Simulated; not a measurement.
`[SiH3][C](=S)[GeH3]` + `[NH2][GeH3]` → `[GeH3][NH][GeH3]` + `[SiH3]C=S`  (ligand exchange at a Ge–C bond)

Isolated molecules relaxed with PBE0-D4/def2-TZVP; ΔE leaves out vibrations. CCSD(T)/CBS is the MP2 limit (def2-TZVPP, def2-QZVPP) plus CCSD(T) − MP2 in def2-TZVPP, frozen cores. Functionals use def2-TZVPP. B3LYP here is the variant with VWN-RPA as its local correlation; programs differ in this. For Ge outer-core shells are correlated without core-valence functions, which leaves a few kJ/mol of doubt a bond. Scalar relativity is left out up to krypton.

`[SiH3][C](=S)[GeH3]`:

Z-matrix (Å, degrees):
```
Si
C 1 1.889
H 1 1.483 2 108.6
H 1 1.488 2 110.9 3 120.6
H 1 1.484 2 108.2 3 -119.6
S 2 1.619 1 117.5 3 55.1
Ge 2 1.976 1 123.7 3 -125.4
H 7 1.535 2 107.9 1 -117.1
H 7 1.534 2 107.9 1 124.0
H 7 1.539 2 110.8 1 3.3
```

`[NH2][GeH3]`:

Z-matrix (Å, degrees):
```
Ge
N 1 1.843
H 1 1.536 2 106.9
H 1 1.548 2 114.5 3 -120.5
H 1 1.536 2 106.8 3 119.0
H 2 1.011 1 113.7 3 59.1
H 2 1.011 1 113.6 3 -176.9
```

`[GeH3][NH][GeH3]`:

```xyz
10

Ge   -0.502    0.906   -1.253
N     0.588   -0.279   -0.370
Ge    0.376   -0.750    1.393
H    -1.879    0.307   -1.620
H     0.211    1.341   -2.545
H    -0.710    2.098   -0.305
H     0.936   -1.027   -0.954
H    -0.803   -1.724    1.623
H     0.109    0.551    2.164
H     1.675   -1.422    1.868
```

`[SiH3]C=S`:

Z-matrix (Å, degrees):
```
Si
C 1 1.881
H 1 1.488 2 108.6
H 1 1.480 2 109.6 3 121.3
H 1 1.488 2 108.6 3 -117.3
S 2 1.611 1 123.9 3 -121.3
H 2 1.095 1 117.6 3 58.7
```

| level | ΔE (kJ/mol) | difference from CCSD(T)/CBS |
| --- | --- | --- |
| PBE-D4 | -9.2 | 8.0 |
| r2SCAN-D4 | -14.8 | 2.4 |
| ωB97X-V | -21.3 | -4.1 |
| ωB97M-V | -18.8 | -1.6 |
| B2PLYP | -20.2 | -3.0 |
| PBE | -11.1 | 6.1 |
| r2SCAN | -15.2 | 2.0 |
| B3LYP | -20.3 | -3.1 |
| HF/def2-TZVPP | -36.3 | -19.1 |
| MP2/def2-TZVPP | -17.5 | -0.3 |
| CCSD/def2-TZVPP | -23.0 | -5.8 |
| HF/def2-QZVPP | -37.1 | -19.9 |
| MP2/def2-QZVPP | -16.2 | 1.0 |
| SCS-MP2/def2-QZVPP | -20.7 | -3.5 |
| HF/CBS(def2) | -37.2 | -20.0 |
| CCSD/CBS(def2) | -20.2 | -3.0 |
| CCSD(T)/CBS | -17.2 | 0 |

Largest T1 diagnostic among the species: 0.015.

From PBE to PBE0 (25 % exact exchange), in def2-TZVPP and without D4, ΔE moves by −4.9 kJ/mol. The D4 term adds +3.2 kJ/mol with B3LYP and +1.8 kJ/mol with PBE0; it sums over pairs of atoms, weighted by their polarisabilities, and B3LYP, whose exchange is more repulsive, gets the larger term. In def2-TZVPP, CCSD(T) changes the Hartree–Fock value by +16.5 kJ/mol (the triples alone add +3.1 kJ/mol) and MP2 changes it by +18.8 kJ/mol.

CCSD(T)/CBS has its own doubt, a few kJ/mol and more with outer-core shells, so smaller differences from it don't rank the levels.

Wall times of runs on species here (7 to 10 atoms): PBE-D4/def2-TZVPP single point (4 runs), 1.2 to 3.1 s each; r2SCAN-D4/def2-TZVPP single point (4 runs), 2.7 to 7 s each; wB97X-V/def2-TZVPP single point (4 runs), 4.2 to 10 s each; wB97M-V/def2-TZVPP single point (4 runs), 6 to 15 s each; PBE0-D4/def2-TZVP relaxation (4 runs), 9 to 46 s each; CCSD(T)/def2-TZVPP single point (4 runs), 19 s to 2.8 min each. They ran on 2 to 4 threads of Arm Neoverse V1 (where recorded). Some hosts were shared, so the times are rough. The program was a development build.
